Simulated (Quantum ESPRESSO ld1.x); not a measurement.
Task: The aim is the cobalt ion Co2+ in [Ar] 3d7. What will ld1.x (Quantum ESPRESSO 7.5) do with this input?

```
 &input
    zed=27.0,
    iswitch=1,
    rel=1,
    dft='PZ',
    config='[Ar] 3d7',
    tr2=1e-30,
    prefix='ld1',
    max_out_wfc=37,
    file_charge='ld1.rho',
 /
```

Result: Usable despite the warning. The threshold lies below the rounding noise, so the cycle runs to its limit and warns, but the energy differs from the sound run by less than 1e-5 hartree.

Output (excerpt):

```
     Program LD1 v.7.5 starts

     Message from routine scf:
     warning: convergence not achieved
     --------------------------- All-electron run ----------------------------

     scalar relativistic calculation

     atomic number is 27.00
     dft =PZ   lsd =0 sic =0 latt =0  beta=0.20 tr2=1.0E-30
     Exchange-correlation= PZ
                           (   1   1   0   0   0   0   0)
     mesh =1989 r(mesh) = 100.29974 a.u. xmin = -8.00 dx = 0.00800
     1 Ry =  13.60569312 eV, c = 137.03599908

     n l     nl                  e(Ry)          e(Ha)          e(eV)
     1 0     1S 1( 2.00)      -558.3030      -279.1515     -7596.0997
     2 0     2S 1( 2.00)       -67.3213       -33.6606      -915.9526
     2 1     2P 1( 6.00)       -57.9431       -28.9716      -788.3562
     3 0     3S 1( 2.00)        -8.8957        -4.4478      -121.0318
     3 1     3P 1( 6.00)        -6.2246        -3.1123       -84.6900
     3 2     3D 1( 7.00)        -2.0133        -1.0066       -27.3922

     final scf error:  3.1E-20 reached in 201 iterations

     Etot =   -2779.608699 Ry,   -1389.804349 Ha,  -37818.502958 eV

     Ekin =    2814.319547 Ry,    1407.159773 Ha,   38290.768100 eV
     Encl =   -6629.052906 Ry,   -3314.526453 Ha,  -90192.859541 eV
     Eh   =    1148.074829 Ry,     574.037415 Ha,   15620.353811 eV
     Exc  =    -112.950168 Ry,     -56.475084 Ha,   -1536.765328 eV
```

Run on one thread of a shared host, so times are rough (Intel(R) Xeon(R) Processor @ 2.60GHz): 0.83 s of CPU time, 1.9 s wall, 201 iterations on 1989 mesh points, peak memory 30 MiB.
